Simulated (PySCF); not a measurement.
Someone meant to run PySCF with B3LYP/cc-pVTZ on HClO (SMILES OCl), singlet, at a GFN2-xTB geometry.

Here is a job for PySCF.
```python
from pyscf import gto, scf, dft

mol = gto.Mole()
mol.atom = '''
    O    -0.00874070    1.09829644    0.01643599
    H    -0.94458229    1.33506531    0.00439258
    Cl    0.05967693   -0.59537863   -0.00799297
'''
mol.basis = 'cc-pvtz'
mol.verbose = 4
mol.build()

mf = dft.RKS(mol)
mf.xc = 'b3lyp'
mf.grids.level = 0
mf.kernel()
```

What the program printed (banner, timings and long lists left out):

```
PySCF version 2.14.0

[INPUT] verbose = 4
[INPUT] num. atoms = 3
[INPUT] num. electrons = 26
[INPUT] charge = 0
[INPUT] spin (= nelec alpha-beta = 2S) = 0
[INPUT] symmetry False subgroup None
[INPUT] Mole.unit = angstrom
[INPUT] Symbol           X                Y                Z      unit          X                Y                Z       unit  Magmom
[INPUT]  1 O     -0.008740700000   1.098296440000   0.016435990000 AA   -0.016517529137   2.075479475185   0.031059519686 Bohr   0.0
[INPUT]  2 H     -0.944582290000   1.335065310000   0.004392580000 AA   -1.785001830214   2.522907794308   0.008300773180 Bohr   0.0
[INPUT]  3 Cl     0.059676930000  -0.595378630000  -0.007992970000 AA    0.112773053655  -1.125102551119  -0.015104524222 Bohr   0.0

nuclear repulsion = 50.9724163748702
number of shells = 24
number of NR pGTOs = 117
number of NR cGTOs = 78
basis = cc-pvtz
ecp = {}

******** <class 'pyscf.dft.rks.RKS'> ********
method = RKS
initial guess = minao
damping factor = 0
level_shift factor = 0
DIIS = <class 'pyscf.scf.diis.CDIIS'>
diis_start_cycle = 1
diis_space = 8
diis_damp = 0
SCF conv_tol = 1e-09
SCF conv_tol_grad = None
SCF max_cycles = 50
direct_scf = True
direct_scf_tol = 1e-13
XC library pyscf.dft.libxc version 7.1.2
    S. Lehtola, C. Steigemann, M. J. T. Oliveira, and M. A. L. Marques,  SoftwareX 7, 1–5 (2018)
XC functionals = b3lyp
    P. J. Stephens, F. J. Devlin, C. F. Chabalowski, and M. J. Frisch,  J. Phys. Chem. 98, 11623 (1994)
radial grids:
    Treutler-Ahlrichs [JCP 102, 346 (1995); DOI:10.1063/1.469408] (M4) radial grids

becke partition: Becke, JCP 88, 2547 (1988); DOI:10.1063/1.454033
pruning grids: <function nwchem_prune>
grids dens level: 0
symmetrized grids: False
atomic radii adjust function: <function treutler_atomic_radii_adjust>
small_rho_cutoff = 0
Set gradient conv threshold to 3.16228e-05
Initial guess from minao.
tot grids = 3336
init E= -536.129007738171
  HOMO = -0.318750625713704  LUMO = -0.148330045076857  gap/eV = 4.63738
cycle= 1 E= -535.979386115913  delta_E= 0.15  |g|= 0.513  |ddm|= 1.34
  HOMO = -0.209512484416868  LUMO = -0.0365056249190339  gap/eV = 4.70776
cycle= 2 E= -535.882533155478  delta_E= 0.0969  |g|= 0.88  |ddm|= 0.61
  HOMO = -0.283747515162235  LUMO = -0.0776310256742931  gap/eV = 5.60872
cycle= 3 E= -536.022208454854  delta_E= -0.14  |g|= 0.104  |ddm|= 0.425
  HOMO = -0.288668703019326  LUMO = -0.0793933194844545  gap/eV = 5.69467
cycle= 4 E= -536.024644144098  delta_E= -0.00244  |g|= 0.0184  |ddm|= 0.074
  HOMO = -0.287265812255129  LUMO = -0.0772338765972211  gap/eV = 5.71526
cycle= 5 E= -536.024726402474  delta_E= -8.23e-05  |g|= 0.00244  |ddm|= 0.0139
  HOMO = -0.287511101964423  LUMO = -0.077468038955935  gap/eV = 5.71556
cycle= 6 E= -536.024727599049  delta_E= -1.2e-06  |g|= 0.000491  |ddm|= 0.00159
  HOMO = -0.287483593224271  LUMO = -0.0774410526215075  gap/eV = 5.71555
cycle= 7 E= -536.024727655601  delta_E= -5.66e-08  |g|= 0.000159  |ddm|= 0.000412
  HOMO = -0.287494702916323  LUMO = -0.07745070780852  gap/eV = 5.71559
cycle= 8 E= -536.024727661479  delta_E= -5.88e-09  |g|= 2.06e-05  |ddm|= 9.53e-05
  HOMO = -0.287492282828591  LUMO = -0.0774483879464665  gap/eV = 5.71559
cycle= 9 E= -536.024727661573  delta_E= -9.39e-11  |g|= 7.97e-06  |ddm|= 1.63e-05
  HOMO = -0.287493966169706  LUMO = -0.0774501718757179  gap/eV = 5.71558
Extra cycle  E= -536.024727661569  delta_E= 4.21e-12  |g|= 9.55e-06  |ddm|= 1.11e-05
converged SCF energy = -536.024727661569
```

### Question
What went wrong, and how is it mended?

### Answer
grids.level = 0 is too coarse. The run ends without an error, but with the wrong result: -536.02473 Eh against -536.02514 Eh for the correct input (0.256 kcal/mol). Signs: electrons on the grid 26.003 in place of 26.000. Mend: leave the default.
```diff
 mf.xc = 'b3lyp'
-mf.grids.level = 0
 mf.kernel()
```
